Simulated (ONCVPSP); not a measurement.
# Pseudopotential generation for neodymium (Nd): ONCV, PBEsol, scalar-relativistic.

```json
{
  "Element": "neodymium (Nd)",
  "Generator": "ONCVPSP 4.0.1",
  "Type": "optimised norm-conserving Vanderbilt (ONCV)",
  "Functional": "PBEsol",
  "Relativity": "scalar-relativistic",
  "Frozen core": "[Xe]",
  "Valence charge": "6",
  "Reference configuration": "4f4 6s2",
  "Partial waves": "6s: rc 4.00 bohr, ncon 5, nbas 9, qcut 1.6 1/bohr, 1 projector; p scattering state at 0.11 Ha: rc 3.25 bohr, ncon 5, nbas 9, qcut 2.6 1/bohr, 2 projectors, debl 3.7 Ha; d scattering state at 0.41 Ha: rc 4.10 bohr, ncon 3, nbas 6, qcut 2.4 1/bohr, 2 projectors, debl 0.3 Ha; 4f: rc 1.10 bohr, ncon 4, nbas 9, qcut 16.2 1/bohr, 2 projectors, debl 0.7 Ha",
  "Local potential": "polynomial inside 1.00 bohr (lpopt 5, dvloc0 -1 Ha)",
  "Core correction": "Teter function, fcfact 2, rcfact 1.2"
}
```

All-electron outer shells of the reference configuration (PBEsol, scalar-relativistic, ld1.x):

```csv
shell,level (eV),outermost node (bohr),outermost maximum (bohr)
6s,-3.52,1.77,3.78
4f,-1.79,–,0.67
```

**Question.** Is a potential produced?

**Answer.** No. ONCVPSP 4.0.1 stopped with "ERROR pspot: first pseudo wave function has node, program will stop": the optimised pseudo-wave of the first projector has a node, so the radial equation cannot be inverted for a potential. It happened in the p channel.

The ONCVPSP run behind this lasted 0.75 s of wall time on one thread (processor not recorded).
